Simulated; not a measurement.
Values are calculated unless marked as measured or tabulated.
Species: Fr2.75+. Configuration: [Hg] 6p(up 3, down 1.25) (fractional occupations, a model configuration).

Level of theory: scalar-relativistic Kohn-Sham, PBE, spin-polarised, spherical densities, finite nucleus; Fermi nuclear charge, rms radius 5.6951 fm (a radial shooting solver on a logarithmic mesh with Libxc functionals).

Energy parts (hartree):
total: -24246.6239
kinetic: 27890.5606
electron-nucleus: -60806.7651
Hartree: 9096.5707
exchange-correlation: -426.9901

Orbitals (lengths in bohr, moments of r in powers of bohr; r(90%) holds 90 % of the orbital's charge):
orbital	occ.	eigenvalue (hartree)	<r>	r(90%)	<1/r>
1s up	1	-3723.960	0.01480	0.0273	111.3
1s down	1	-3723.958	0.01480	0.0273	111.3
2s up	1	-682.0899	0.06222	0.0970	26.21
2s down	1	-682.0891	0.06222	0.0970	26.21
2p up	3	-577.0101	0.05719	0.0934	22.50
2p down	3	-577.0087	0.05719	0.0934	22.50
3s up	1	-168.9561	0.1605	0.236	9.697
3s down	1	-168.9549	0.1605	0.236	9.697
3p up	3	-139.3237	0.1635	0.245	8.639
3p down	3	-139.3224	0.1635	0.245	8.639
3d up	5	-111.3155	0.1484	0.230	8.065
3d down	5	-111.3142	0.1484	0.230	8.065
4s up	1	-41.57390	0.3502	0.501	4.207
4s down	1	-41.57197	0.3502	0.501	4.207
4p up	3	-31.86969	0.3751	0.542	3.747
4p down	3	-31.86765	0.3751	0.542	3.747
4d up	5	-21.33341	0.3913	0.580	3.380
4d down	5	-21.33113	0.3913	0.580	3.381
4f up	7	-9.89658	0.3971	0.622	3.019
4f down	7	-9.89409	0.3971	0.621	3.019
5s up	1	-9.05948	0.7499	1.06	1.841
5s down	1	-9.05411	0.7499	1.06	1.841
5p up	3	-6.19229	0.8471	1.21	1.589
5p down	3	-6.18707	0.8468	1.21	1.589
5d up	5	-3.03121	1.032	1.52	1.274
5d down	5	-3.02133	1.028	1.51	1.278
6s up	1	-1.92596	1.718	2.44	0.7555
6s down	1	-1.88044	1.711	2.43	0.7610
6p up	3	-1.28256	2.087	2.99	0.6109
6p down	1.25	-1.23104	2.095	3.01	0.6102

The highest occupied level is 6p down at -33.498 eV. The spin density at the nucleus is -14.86 e/bohr^3 (1s -1.40, 2s 0.46, 3s 0.50, 4s 0.27, 5s 1.14, 6s -15.83). Summed over all electrons, <r^2> = 51.65 bohr^2, which gives a Langevin (diamagnetic) susceptibility term of -40.9 x 10^-6 cm^3/mol. The density falls to 0.001 e/bohr^3 at r = 3.81 bohr. The electron density at the nucleus is 4.459e+06 e/bohr^3 (large components only). Spin moment in Bohr magnetons: 1.75.

Time and hardware: the calculation behind this took 0.38 s on one thread (processor not recorded).
